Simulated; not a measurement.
Lv, configuration [Rn] 5f14 6d9 7s2 7p4 7d1 (a chosen configuration; the ground configuration is not known).

All-electron calculation, Dirac Kohn-Sham, LDA (Slater exchange, Perdew-Wang correlation), spin-unpolarised, spherical densities, finite nucleus; open shells are shared between the two j in proportion to 2j + 1; Fermi nuclear charge, rms radius 6.12 fm (estimated from 0.836 A^(1/3) + 0.57 fm). Program: a radial shooting solver on a logarithmic mesh with Libxc functionals.

Energy parts (hartree):
total: -52212.6691
kinetic: 77825.8135
electron-nucleus: -147614.0791
Hartree: 18306.3378
exchange-correlation: -730.7414

Orbitals (lengths in bohr, moments of r in powers of bohr):
1s1/2: occ. 2; eigenvalue (hartree) -7748.170; <1/r> 204.2; <r> 0.009161
2s1/2: occ. 2; eigenvalue (hartree) -1603.312; <1/r> 55.54; <r> 0.03751
2p1/2: occ. 2; eigenvalue (hartree) -1569.666; <1/r> 56.97; <r> 0.02865
2p3/2: occ. 4; eigenvalue (hartree) -1080.788; <1/r> 30.00; <r> 0.04281
3s1/2: occ. 2; eigenvalue (hartree) -433.6907; <1/r> 19.21; <r> 0.1001
3p1/2: occ. 2; eigenvalue (hartree) -415.7127; <1/r> 19.45; <r> 0.09195
3p3/2: occ. 4; eigenvalue (hartree) -296.7663; <1/r> 12.28; <r> 0.1172
3d3/2: occ. 4; eigenvalue (hartree) -267.0502; <1/r> 12.18; <r> 0.09965
3d5/2: occ. 6; eigenvalue (hartree) -247.7067; <1/r> 11.21; <r> 0.1063
4s1/2: occ. 2; eigenvalue (hartree) -126.5516; <1/r> 8.114; <r> 0.2149
4p1/2: occ. 2; eigenvalue (hartree) -117.4012; <1/r> 8.097; <r> 0.2097
4p3/2: occ. 4; eigenvalue (hartree) -83.09591; <1/r> 5.667; <r> 0.2554
4d3/2: occ. 4; eigenvalue (hartree) -68.52738; <1/r> 5.502; <r> 0.2463
4d5/2: occ. 6; eigenvalue (hartree) -63.22053; <1/r> 5.151; <r> 0.2581
4f5/2: occ. 6; eigenvalue (hartree) -44.14329; <1/r> 4.945; <r> 0.2369
4f7/2: occ. 8; eigenvalue (hartree) -42.56290; <1/r> 4.815; <r> 0.2423
5s1/2: occ. 2; eigenvalue (hartree) -34.47700; <1/r> 3.758; <r> 0.4223
5p1/2: occ. 2; eigenvalue (hartree) -30.24861; <1/r> 3.675; <r> 0.4268
5p3/2: occ. 4; eigenvalue (hartree) -20.12136; <1/r> 2.731; <r> 0.5147
5d3/2: occ. 4; eigenvalue (hartree) -13.88166; <1/r> 2.534; <r> 0.5396
5d5/2: occ. 6; eigenvalue (hartree) -12.48837; <1/r> 2.388; <r> 0.5647
6s1/2: occ. 2; eigenvalue (hartree) -7.25040; <1/r> 1.703; <r> 0.8436
6p1/2: occ. 2; eigenvalue (hartree) -5.62878; <1/r> 1.602; <r> 0.8884
5f5/2: occ. 6; eigenvalue (hartree) -5.03488; <1/r> 2.046; <r> 0.6343
5f7/2: occ. 8; eigenvalue (hartree) -4.72044; <1/r> 1.993; <r> 0.6491
6p3/2: occ. 4; eigenvalue (hartree) -3.29860; <1/r> 1.205; <r> 1.102
6d3/2: occ. 3.6; eigenvalue (hartree) -1.35025; <1/r> 0.9766; <r> 1.337
6d5/2: occ. 5.4; eigenvalue (hartree) -1.13497; <1/r> 0.9108; <r> 1.423
7s1/2: occ. 2; eigenvalue (hartree) -0.99238; <1/r> 0.6871; <r> 1.912
7p1/2: occ. 1.33333; eigenvalue (hartree) -0.58022; <1/r> 0.5881; <r> 2.210
7p3/2: occ. 2.66667; eigenvalue (hartree) -0.28820; <1/r> 0.4218; <r> 2.982
7d3/2: occ. 0.4; eigenvalue (hartree) -0.02910; <1/r> 0.1844; <r> 6.989
7d5/2: occ. 0.6; eigenvalue (hartree) -0.02492; <1/r> 0.1658; <r> 7.701

The highest occupied level is 7d5/2 at -0.678 eV. Summed over all electrons, <r^2> = 152.1 bohr^2, which gives a Langevin (diamagnetic) susceptibility term of -120 x 10^-6 cm^3/mol. The electron density at the nucleus is 5.027e+07 e/bohr^3.

Cost: the run behind this took 0.32 s of wall time on one thread (processor not recorded).
